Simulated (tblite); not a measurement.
Level: GFN2-xTB in tblite, geometry and Hessian alike; calculated harmonic values, unscaled, isolated species. The method is semi-empirical: single wavenumbers can be off by several per cent or more. Modes of hydrogen on silicon can be 10 to 20 % off. One conformer each. Open shells enter through the occupations alone, without spin polarisation, and single modes of such species can be off by tens of per cent. Thermal functions are those of the rigid rotor and harmonic oscillator, without mixing of conformers.

**Question.** Order these by their heat capacity Cp at 200 K, highest first (J/(mol K)).
A. `O=CNC1=C[C@@H](O)[CH]1` [radical]
B. `[CH2][C@@H](C)CCSC` [radical]
C. `C[C]([O-])/C=C/OC(C)=S` [radical]
D. `C=C([SiH3])C[C](F)F` [radical]

**Answer.** C (127.4), B (124.1), D (107.9), A (97.2).

```json
{"SMILES": "C[C]([O-])/C=C/OC(C)=S", "atoms": "17", "mass (u)": "144.02", "symmetry number": "1", "modes under 300 cm⁻¹": "9", "ZPE (kJ/mol)": "326.2", "S translation (J/(mol K))": "162.5", "S rotation": "121.5", "S vibration": "92.1", "S spin": "5.8", "S": "381.9", "Cp": "127.4"}
{"SMILES": "[CH2][C@@H](C)CCSC", "atoms": "20", "mass (u)": "117.07", "symmetry number": "1", "modes under 300 cm⁻¹": "9", "ZPE (kJ/mol)": "449.4", "S translation (J/(mol K))": "160.0", "S rotation": "115.9", "S vibration": "97.1", "S spin": "5.8", "S": "378.8", "Cp": "124.1"}
{"SMILES": "C=C([SiH3])C[C](F)F", "atoms": "14", "mass (u)": "121.03", "symmetry number": "1", "modes under 300 cm⁻¹": "5", "ZPE (kJ/mol)": "241.7", "S translation (J/(mol K))": "160.4", "S rotation": "114.0", "S vibration": "77.0", "S spin": "5.8", "S": "357.2", "Cp": "107.9"}
{"SMILES": "O=CNC1=C[C@@H](O)[CH]1", "atoms": "14", "mass (u)": "112.04", "symmetry number": "1", "modes under 300 cm⁻¹": "4", "ZPE (kJ/mol)": "264.5", "S translation (J/(mol K))": "159.4", "S rotation": "113.0", "S vibration": "50.5", "S spin": "5.8", "S": "328.6", "Cp": "97.2"}
```

Entropies and Cp are for 200 K and 1 bar.

Time and hardware: 4 timed runs behind this (GFN2-xTB harmonic vibrations; inputs of 14 to 20 atoms) took 0.31 to 0.71 s of wall time each, on one thread of various AMD EPYC and Arm Neoverse processors. The hosts were shared with other jobs, which can slow a run.
